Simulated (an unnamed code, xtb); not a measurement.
Highest harmonic wavenumber: GFN2-xTB against PBE0 for 8 period-4 main-group species (cm⁻¹; each level at its own relaxed geometries; xtb for GFN2-xTB; the unnamed code for the rest; where no basis is named, def2-TZVP; DFT functionals carry a dispersion term only where D3 is named).

```json
[
 {"species": "[AlBr2]+, singlet", "quantity": "highest mode", "GFN2-xTB": "697"},
 {"species": "GaCl3, singlet", "quantity": "highest mode", "GFN2-xTB": "397"},
 {"species": "BBr3, singlet", "quantity": "highest mode", "GFN2-xTB": "748"},
 {"species": "GeBr2, singlet", "quantity": "highest mode", "GFN2-xTB": "276"},
 {"species": "[Cl3Ge]+, singlet", "quantity": "highest mode", "GFN2-xTB": "426"},
 {"species": "GaF2Cl, singlet", "quantity": "highest mode", "GFN2-xTB": "473"},
 {"species": "GeCl4, singlet", "quantity": "highest mode", "GFN2-xTB": "352"},
 {"species": "GeF4, singlet", "quantity": "highest mode", "GFN2-xTB": "584"}
]
```

In which direction, and by how much, should these GFN2-xTB values differ from PBE0?

Over these rows GFN2-xTB lies above PBE0 in 1 and below it in 7. Mean signed difference -108.8 cm⁻¹ (median -100.1), mean absolute 114.7 cm⁻¹. Range: -267 (GaF2Cl, singlet) to +24 ([AlBr2]+, singlet); nearest: GeBr2, singlet.

```
species                quantity  GFN2-xTB  PBE  PBE0  GFN2-xTB − PBE0
-----------------  ------------  --------  ---  ----  ---------------
[AlBr2]+, singlet  highest mode       697  649   673              +24
GaCl3, singlet     highest mode       397  449   470              -73
BBr3, singlet      highest mode       748  802   838              -90
GeBr2, singlet     highest mode       276  278   292              -16
[Cl3Ge]+, singlet  highest mode       426  520   549             -123
GaF2Cl, singlet    highest mode       473  699   740             -267
GeCl4, singlet     highest mode       352  437   462             -110
GeF4, singlet      highest mode       584  750   799             -215
```

Modes are matched by rank, not by symmetry. PBE0 is itself an approximate functional, so these are differences between two approximations. How the rows were picked: each rests on the lowest structure that PBE0 found for a species, here main-group singlets alone with hydrogen on one element at most, and only if it has the bonds drawn (isomer and cluster sets apart). 8 such values of this class stand on points that pass the checks (modes over 15 cm⁻¹, clear bonding, no singlet with degenerate open orbitals and, where defined, T1 under 0.022 for singlets or 0.03 for open shells and <S²> within 0.1 of the pure value); species with a large T1 in CCSD(T) are not taken. For 8 of them GFN2-xTB reaches like points (same bonds, angles within 12°, torsions within 30°, angle sums at three-coordinate atoms within 8°) that pass too. All of them are shown. Differences are taken before rounding.
